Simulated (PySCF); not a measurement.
Bonds: Zr1-C2, Zr1-C4, Zr1-C5, Zr1-C6, Zr1-C7, Zr1-F15, Zr1-F16, Zr1-F17, C2-C3, C2-C4, C2-C7, C4-C5, C5-C6, C6-C7. C3 carries H8, H9, H10; C4 carries H11; C5 carries H12; C6 carries H13; C7 carries H14.

Geometry: PBE0-D3(BJ)/def2-SVP; GIAO absolute shieldings from PySCF, gas phase, scalar relativity only through the core potential, averaged over equivalent atoms.

At wB97X-D/pcSseg-1 (def2-TZVP on Zr) (228 basis functions, 2.1 min wall time on 1 thread of an Arm Neoverse N1, shared host):
```
      atoms  σ (ppm)
         C2     52.0
      C4/C7     61.0
      C5/C6     64.2
         C3    169.4
    H11/H14    24.90
    H12/H13    24.92
  H8/H9/H10    29.02
F15/F16/F17     70.5
```

Problem. What do these become at PBE0/pcSseg-1 (def2-TZVP on Zr)?

Solution. 
| atoms | σ at PBE0/pcSseg-1 (def2-TZVP on Zr) | change |
| --- | --- | --- |
| C2 | 52.2 | +0.2 |
| C4/C7 | 61.9 | +0.9 |
| C5/C6 | 64.6 | +0.4 |
| C3 | 169.0 | -0.4 |
| H11/H14 | 24.82 | -0.08 |
| H12/H13 | 24.81 | -0.11 |
| H8/H9/H10 | 28.87 | -0.15 |
| F15/F16/F17 | 57.6 | -12.9 |

The largest change is at F15/F16/F17 (fluorine bonded to Zr). Cost: 228 basis functions, 2 min wall time on 1 thread of an Arm Neoverse N1, shared host. The order of the carbon signals is the same at both levels.

Zr is described by an effective core potential, so it has no shielding of its own here; spin–orbit effects on the atoms bonded to it, which can be large, are absent, and the values of these neighbours are rough.
